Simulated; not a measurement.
Reaction (isomerisation): `CO[SiH2]CS` → `[SiH3]OCCS`

Gas-phase electronic energies from the program, PBE0-D4/def2-TZVP geometries. CBS: MP2 limit from def2 TZ/QZ plus the TZ coupled-cluster correction, frozen cores. Functionals use def2-TZVPP. B3LYP here is the variant with VWN-RPA as its local correlation; programs differ in this. HSE06 is defined as in plane-wave codes. Each species was taken in one conformer, which may not be the lowest.

| level | ΔE (kJ/mol) | difference from CCSD(T)/CBS |
| --- | --- | --- |
| revPBE-D4 | 31.5 | 3.2 |
| B3LYP-D4 | 30.8 | 2.5 |
| CAM-B3LYP-D4 | 28.0 | -0.3 |
| ωB97M-V | 30.7 | 2.4 |
| B2PLYP | 27.7 | -0.6 |
| r2SCAN | 31.3 | 3.0 |
| PBE0 | 29.4 | 1.1 |
| B3LYP | 27.4 | -0.9 |
| HSE06 | 29.5 | 1.2 |
| CAM-B3LYP | 26.1 | -2.2 |
| LC-ωPBE | 29.5 | 1.2 |
| CCSD(T)/def2-SVP | 14.7 | -13.6 |
| HF/def2-TZVPP | 20.6 | -7.7 |
| MP2/def2-TZVPP | 28.3 | 0.0 |
| SCS-MP2/def2-TZVPP | 25.3 | -3.0 |
| SCS-MP2/def2-QZVPP | 26.4 | -1.9 |
| CCSD(T)/CBS | 28.3 | 0 |

Largest T1 diagnostic among the species: 0.011.

Leaving LDA and LC-ωPBE aside and taking each functional with its dispersion term where it has one, the values, not all of them listed here, spread over 4.3 kJ/mol, from ωB97X-V to PBE-D4. In def2-TZVPP, CCSD(T) changes the Hartree–Fock value by +6.0 kJ/mol (the triples alone add +0.6 kJ/mol) and MP2 changes it by +7.7 kJ/mol. The D4 term adds +3.4 kJ/mol with B3LYP and +1.7 kJ/mol with PBE0; it sums over pairs of atoms, weighted by their polarisabilities, and B3LYP, whose exchange is more repulsive, gets the larger term.

CCSD(T)/CBS has its own doubt, a few kJ/mol and more with outer-core shells, so smaller differences from it don't rank the levels.

Wall times of runs on species here (13 atoms): revPBE-D4/def2-TZVPP single point (2 runs), 2.5 to 3.1 s each; PBE0-D4/def2-TZVPP single point (2 runs), 3.9 to 4.9 s each; B3LYP-D4/def2-TZVPP single point (2 runs), 6.5 to 8 s each; B97M-V/def2-TZVPP single point (2 runs), 12 to 15 s each; PBE0-D4/def2-TZVP relaxation (2 runs), 29 to 37 s each; CCSD(T)/def2-TZVPP single point (2 runs), 4 to 5.9 min each. They ran on 4 threads (processor not recorded). The program was a development build.
